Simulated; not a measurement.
`B[O][GeH2][CH3]` + CH₃SH → `C[S][GeH2][CH3]` + `BO`  (ligand exchange at a Ge–O bond)

Calculated with an electronic-structure code (gas phase, PBE0-D4/def2-TZVP geometries, no zero-point term in ΔE). CCSD(T)/CBS adds triple-zeta CCSD(T) − MP2 to the extrapolated MP2 energy (def2 sets, frozen cores). This one scheme is used for every species. Functionals use def2-TZVPP. For Ge outer-core shells are correlated without core-valence functions, which leaves a few kJ/mol of doubt a bond. Scalar relativity is left out up to krypton. Each species was taken in one conformer, which may not be the lowest.

`B[O][GeH2][CH3]`:

Z-matrix (Å, degrees):
```
Ge
O 1 1.805
C 1 1.941 2 110.9
H 1 1.537 2 104.5 3 121.6
H 1 1.537 2 104.6 3 -121.7
B 2 1.338 1 128.2 3 0.5
H 3 1.090 1 110.7 2 60.3
H 3 1.092 1 108.9 2 179.9
H 3 1.090 1 110.7 2 -60.5
H 6 1.208 2 121.4 1 -0.0
H 6 1.202 2 117.9 1 180.0
```

CH₃SH:

Cartesian coordinates in Å:
```
C -0.367 0.273 0.179
S 1.283 -0.014 -0.496
H -1.144 -0.017 -0.527
H -0.441 1.346 0.355
H -0.507 -0.244 1.127
H 1.176 -1.344 -0.637
```

`C[S][GeH2][CH3]`:

Cartesian coordinates in Å:
```
C -0.571 0.266 -1.981
S 0.715 1.247 -1.161
Ge 1.125 -0.067 0.579
C -0.425 -0.180 1.759
H -0.828 0.790 -2.902
H -0.206 -0.730 -2.237
H -1.468 0.185 -1.367
H 2.329 0.569 1.293
H 1.496 -1.472 0.056
H -0.197 -0.816 2.617
H -0.692 0.815 2.115
H -1.277 -0.607 1.230
```

`BO`:

```xyz
5

B     0.139   -0.397    0.022
O     0.216    0.927   -0.222
H     1.126   -1.041   -0.185
H    -0.880   -0.887    0.427
H    -0.601    1.398   -0.041
```

Problem. Is it downhill or uphill in electronic energy at CCSD(T)/CBS, and by how much? (Estimate.)

Solution. Computed: Downhill: ΔE = -18.8 kJ/mol.

Problem. What do these levels give: PBE-D4, r2SCAN-D4, ωB97X-V, ωB97M-V, PBE, MP2/def2-TZVPP, SCS-MP2/def2-TZVPP, CCSD(T)/def2-TZVPP, HF/def2-QZVPP, HF/CBS(def2), MP2/CBS(def2), CCSD/CBS(def2)? (An estimate is asked.)

Solution. The program gave: PBE-D4 -26.8, r2SCAN-D4 -20.0, ωB97X-V -14.7, ωB97M-V -17.2, PBE -24.1, MP2/def2-TZVPP -19.1, SCS-MP2/def2-TZVPP -12.6, CCSD(T)/def2-TZVPP -14.6, HF/def2-QZVPP -2.0, HF/CBS(def2) -1.8, MP2/CBS(def2) -23.2, CCSD/CBS(def2) -16.7 kJ/mol.

Largest T1 diagnostic among the species: 0.014.

In def2-TZVPP, CCSD(T) changes the Hartree–Fock value by −10.8 kJ/mol (the triples alone add −2.1 kJ/mol) and MP2 changes it by −15.2 kJ/mol. The D4 term adds −4.2 kJ/mol with B3LYP and −2.4 kJ/mol with PBE0; it sums over pairs of atoms, weighted by their polarisabilities, and B3LYP, whose exchange is more repulsive, gets the larger term.

B3LYP here is the variant with VWN-RPA as its local correlation; programs differ in this.

Wall-clock times of runs on species here (5 to 12 atoms): PBE-D4/def2-TZVPP single point (4 runs), 0.4 to 2.5 s each on 2 to 4 threads; r2SCAN-D4/def2-TZVPP single point (4 runs), 0.65 to 4.9 s each on 2 to 4 threads; wB97X-V/def2-TZVPP single point (4 runs), 0.9 to 8 s each on 2 to 4 threads; PBE0-D4/def2-TZVP relaxation (4 runs), 2.7 to 46 s each on 2 to 4 threads; MP2/def2-QZVPP single point (2 runs), 12 to 25 s each on 4 threads; CCSD(T)/def2-TZVPP single point (4 runs), 1.4 s to 2.9 min each on 2 to 4 threads. They ran on various AMD EPYC, Arm Neoverse and Intel Xeon processors (where recorded). Some hosts were shared, so the times are rough. The program was a development build.
